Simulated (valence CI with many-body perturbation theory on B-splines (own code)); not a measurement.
The numbers below are computed, except where a source is named.
## A CI+MBPT run for Ts CXII

Method: relativistic CI+MBPT: four valence electrons over a frozen Dirac-Fock core [He], a basis of 11 s, 11 p, 10 d, 8 f, 5 g, 2 h functions for each j, with the one-electron correlation potential Σ1 (screened to all orders), the two-electron term Σ2, the three-electron term Σ3, Breit, model QED; selected single and double excitations, second order for the rest, scaled by the run's own slope (own B-spline code, finite nucleus).

Command, and the settings that its task file holds:

```sh
python run_cv.py task.json out
```

```
atom Ts  Z=117  mass_number=294  rms_radius_fm=6.1289
core [He]
valence 2s2 2p2
avg = 1
basis = M
breit = 1
cap = 32000
capref = 2000
cscale = 1
de = 0.0
dress = 0
eps = 2e-08
extrap = 1
h = 0.27
hh = 1
l2 = 3
lcore = 6
maxit = 60
n2 = 5
natural = 1
nlev = 150
nno = [5, 5, 5, 4, 2, 1]
nroot = 36
nsp = [6, 6, 5, 4, 3, 1]
pt2 = 1
qed = 1
rpa = 1
s1 = 1
s2 = 1
s3 = 1
screen = 1
tol = 2e-05
whole = 1
```

**Question.** Roughly how long does this run take on one core of Intel(R) Xeon(R) Platinum 8259CL CPU @ 2.50GHz (Skylake/Cascade Lake), and how much memory?

**Answer.** 2.1 min on 1 thread of Intel(R) Xeon(R) Platinum 8259CL CPU @ 2.50GHz (Skylake/Cascade Lake) (shared host), peak memory 0.84 GiB.

Log. The first blocks belong to the next ion, which gives the ionisation energy. Fields: 2J, parity (1 odd), roots, reference size, generating configurations, candidates as configurations/state functions, variational space P, stored matrix elements, Davidson steps; e2 is the range of second-order energies in hartree. The first line gives the box (bohr), its intervals, the orbitals and the steps of their self-consistent field. Window is the range of levels sought, series limit the energy at which the first omitted orbital would enter, core excitation an estimate of the first excitation out of the core, left out the lowest levels not solved, and shifts from estimates the range by which levels moved from their first estimate, all in cm⁻¹.

```
rmax 1.3 intervals 53 orbitals 83 references ['2s2 2p2', '2s 2p3'] scf 2 t 0.6
2J=1 par=1 roots 2 ref 46 generators 2 cand 3197/4603 P 1807/2783 nnz 1.6e+06 it 4
2J=1 par=1 roots 2 ref 46 generators 2 cand 1427/1866 P 2058/3168 nnz 2.1e+06 it 4
   second order: generators 2 cand 1176/1481 e2 -0.00000 -0.00000
2J=1 par=0 roots 2 ref 44 generators 2 cand 3177/4622 P 1951/2926 nnz 1.7e+06 it 4
2J=1 par=0 roots 2 ref 44 generators 2 cand 1262/1740 P 2245/3409 nnz 2.2e+06 it 4
   second order: generators 2 cand 968/1257 e2 -0.00000 -0.00000
reference levels 1252, estimated 750, window 440393303 1/cm; series limit 452937522, core excitation 1403034464
2J=0 par=0 roots 20 ref 58 generators 19 cand 31396/49305 P 4387/6400 nnz 2.2e+06 it 5
2J=0 par=0 roots 20 ref 58 generators 19 cand 29418/46323 P 19356/30583 nnz 3.2e+07 it 5
   second order: generators 26 cand 20918/33562 e2 -0.00005 -0.00000
2J=2 par=0 roots 36 ref 134 generators 29 cand 58682/202481 P 2709/7240 nnz 4e+06 it 5
2J=2 par=0 roots 36 ref 134 generators 29 cand 57973/200413 P 9778/32000 nnz 4.3e+07 it 7
   second order: generators 37 cand 60616/224729 e2 -0.00580 -0.00172
2J=4 par=0 roots 36 ref 159 generators 28 cand 62783/317293 P 2525/7275 nnz 4.3e+06 it 5
2J=4 par=0 roots 36 ref 159 generators 28 cand 62147/315215 P 8412/31997 nnz 4.6e+07 it 7
   second order: generators 34 cand 64114/366036 e2 -0.00927 -0.00281
2J=4 par=1 roots 36 ref 152 generators 30 cand 66420/335330 P 2503/7265 nnz 4.5e+06 it 5
2J=4 par=1 roots 36 ref 152 generators 30 cand 65774/333257 P 8335/31998 nnz 4.5e+07 it 7
   second order: generators 38 cand 70141/406092 e2 -0.01030 -0.00271
2J=2 par=1 roots 36 ref 133 generators 30 cand 57063/196157 P 2828/7236 nnz 4e+06 it 5
2J=2 par=1 roots 36 ref 133 generators 30 cand 56325/194091 P 10142/32000 nnz 4.2e+07 it 6
   second order: generators 38 cand 59321/217784 e2 -0.00663 -0.00154
2J=6 par=1 roots 26 ref 125 generators 24 cand 64996/384361 P 2608/7228 nnz 4e+06 it 5
2J=6 par=1 roots 26 ref 125 generators 24 cand 64270/382298 P 8338/32000 nnz 4.2e+07 it 7
   second order: generators 32 cand 68692/483994 e2 -0.00871 -0.00407
2J=0 par=1 roots 17 ref 52 generators 16 cand 29068/43720 P 4351/6400 nnz 2.1e+06 it 5
2J=0 par=1 roots 17 ref 52 generators 16 cand 26855/40382 P 18135/28291 nnz 2.8e+07 it 5
   second order: generators 19 cand 16338/23849 e2 -0.00002 -0.00000
2J=6 par=0 roots 26 ref 128 generators 21 cand 61618/367157 P 2533/7228 nnz 4e+06 it 5
...
2J=10 par=0 roots 6 ref 44 generators 6 cand 23068/147560 P 6572/32000 nnz 5.5e+07 it 5
   second order: generators 9 cand 23234/183799 e2 -0.00065 -0.00023
2J=12 par=0 roots 2 ref 17 generators 2 cand 10633/64292 P 1823/6400 nnz 3.7e+06 it 4
2J=12 par=0 roots 2 ref 17 generators 2 cand 9737/60406 P 3785/18715 nnz 3.7e+07 it 5
   second order: generators 2 cand 7775/48091 e2 -0.00006 -0.00002
2J=12 par=1 roots 2 ref 22 generators 2 cand 10575/64002 P 1896/6398 nnz 3.9e+06 it 4
2J=12 par=1 roots 2 ref 22 generators 2 cand 9637/60123 P 4186/19500 nnz 3.8e+07 it 5
   second order: generators 3 cand 8907/68302 e2 -0.00007 -0.00002
left out: unestimated 389411206, estimated 456416745, shifts from estimates -7437 to 783
operators 0.3
```

The Davidson iterations converged.

The last digits are not significant, and no measured levels were compared; by estimate large intervals hold to a few tenths of a per cent, small ones and those within an open d or f shell to about a per cent. Among the levels kept, up to 1500 cm⁻¹ of a level comes from second order outside the variational space, and about a tenth of that is noise between levels of different J, which matters for small intervals. The start configuration was taken from a lighter ion of the sequence.

| Item | Value |
| --- | --- |
| Valence energy | -8992.03 hartree |
| Ionisation energy | 59798 eV |
| Reference configurations for the orbitals | 2s2 2p2, 2s 2p3 |
| Radial orbitals | 83 |
| Box radius | 1.333 bohr |
| Largest variational space | 32000 |
| Lowest levels | (2s^2 2p1/2^2) J=0 0.00, (2s^2 2p1/2 2p3/2) J=1 116850, (2s^2 2p1/2 2p3/2) J=2 116890, (2s 2p1/2^2 2p3/2) J=2 120590, (2s 2p1/2^2 2p3/2) J=1 122050, (2s^2 2p3/2^2) J=2 235170, (2s^2 2p3/2^2) J=0 236220, (2s 2p1/2 2p3/2^2) J=2 [a] 237460, (2s 2p1/2 2p3/2^2) J=3 237690, (2s 2p1/2 2p3/2^2) J=0 239170, (2s 2p1/2 2p3/2^2) J=2 [b] 239410, (2s 2p1/2 2p3/2^2) J=1 [a] 239450, (2s 2p1/2 2p3/2^2) J=1 [b] 239470, (2p1/2^2 2p3/2^2) J=2 243460 × 10³ cm⁻¹ |

Levels are named by their leading jj configuration (3d3/2^4 stands for four electrons in 3d with j = 3/2), which in mixed levels can hold well under half, so a name can repeat and another be missing. Letters in brackets count levels of one name in rising energy.
